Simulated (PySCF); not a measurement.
**Dipole moment and polarisability of `C=CC(=C)OC(F)(F)F`**

Compound: C5H5F3O.
Structure used (GFN2-xTB), in Å, numbered top down from 1:
```
atom  x, y, z in Å
C1    -2.3488   -0.3268    0.3803
C2    -1.3385    0.3944    0.8494
C3     0.0264    0.3283    0.3485
C4     1.0278    1.0571    0.8294
O5     0.1579   -0.5977   -0.7050
C6     1.3224   -0.7911   -1.2831
F7     1.1783   -1.7064   -2.2381
F8     2.2860   -1.2452   -0.4612
F9     1.8401    0.3006   -1.8751
H10   -2.2137   -1.0260   -0.4261
H11   -3.3393   -0.2371    0.7903
H12   -1.4782    1.0954    1.6589
H13    0.8421    1.7414    1.6357
H14    2.0369    1.0127    0.4638
```

Level: B3LYP/def2-SVPD (PySCF), static field, nuclei fixed, core orbitals frozen in the response. The polarisability tensor in these axes (au):

```
x   90.31 12.29  0.19
y   12.29 62.12 11.27
z    0.19 11.27 60.51
```

Diagonalise the tensor; give its mean and Δα, where Δα² is half the sum of the squared differences of the eigenvalues.

Principal values 48.26, 69.23 and 95.44 au; mean 70.98 au = 10.52 Å³ = 11.70 × 10⁻⁴⁰ C²·m²/J; Δα = 40.95 au (58 % of the mean).

What is the dipole moment, and where does it point?

(-1.31, 1.24, 1.77) D, 2.53 D in size, pointing from the negative to the positive side. Measured along this direction, the outermost atoms are F7 at the negative end and H12 at the positive end.

What would n − 1 = 2πNα be for an ideal gas of these molecules at 500 K and 1 atm, electronic part alone?

N = p/kT = 1.4678 × 10¹⁹ cm⁻³, so n − 1 = 2π × N × 10.52 × 10⁻²⁴ cm³ = 970 × 10⁻⁶ at long wavelengths.

Rayleigh depolarisation ratio (linearly polarised light, static tensor)?

ρ = 3Δα²/(45ᾱ² + 4Δα²) = 5030.4/(226702 + 6707.2) = 0.0216.

Find the Langevin capture rate constant for O2+ (31.990 u) meeting this molecule (138.029 u), k = 2.342 × 10⁻⁹ cm³/s × √(α in Å³ / reduced mass in u).

The reduced mass is 25.97 u, so k = 1.49 × 10⁻⁹ cm³/s. The formula leaves out the permanent dipole, which adds to the capture rate.

Form Σ f/ω² (atomic units) for the 8 lowest TDDFT singlets, given as eV and f, and set it beside the mean polarisability, which is this sum over all singlets: 5.77, 0.5438; 6.59, 0.0001; 6.71, 0.0296; 7.28, 0.0140; 7.32, 0.0241; 7.65, 0.0003; 7.73, 0.0452; 8.01, 0.0045.

They add up to 13.73 au, 19.3 % of the 70.98 au; the largest single term is 12.10 au, from the state at 5.77 eV. Terms in order: 12.10, 0.00, 0.49, 0.20, 0.33, 0.00, 0.56, 0.05 au. Higher excitations give the rest. The strengths listed sum to 0.662.

Isolated species at its GFN2-xTB geometry (one conformer only).

The TDDFT B3LYP/def2-SVPD run behind this (14 atoms in its input) took 45 s of wall time on one thread (processor not recorded).
